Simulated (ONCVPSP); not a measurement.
tin (Sn): ONCV pseudisation with LDA (Perdew-Zunger), fully relativistic reference atom.

Sn (Z = 50), optimised norm-conserving Vanderbilt (ONCV), made with ONCVPSP 4.0.1 (LDA (Perdew-Zunger), fully relativistic). Core [Kr] 4d10, reference 5s1.75 5p2.25. Waves: 5s: rc 2.20 bohr, ncon 3, nbas 7, qcut 3 1/bohr, 1 projector; 5p: rc 2.25 bohr, ncon 3, nbas 5, qcut 3.8 1/bohr, 1 projector; d scattering state at 0.27 Ha: rc 1.85 bohr, ncon 4, nbas 8, qcut 6.2 1/bohr, 2 projectors, debl 0.7 Ha. Local part: polynomial inside 1.15 bohr (lpopt 5, dvloc0 0 Ha). Core correction: Teter function, fcfact 5.25, rcfact 1.65.

Open shells are filled in proportion to 2j + 1.

(1) Is a potential produced?

## Answers

(1) No. ONCVPSP 4.0.1 stopped with "ERROR pspot: first pseudo wave function has node, program will stop": the optimised pseudo-wave of the first projector has a node, so the radial equation cannot be inverted for a potential. It happened in the d channel.

Timing: the ONCVPSP run behind this lasted 1.2 s of wall time on one thread (processor not recorded).
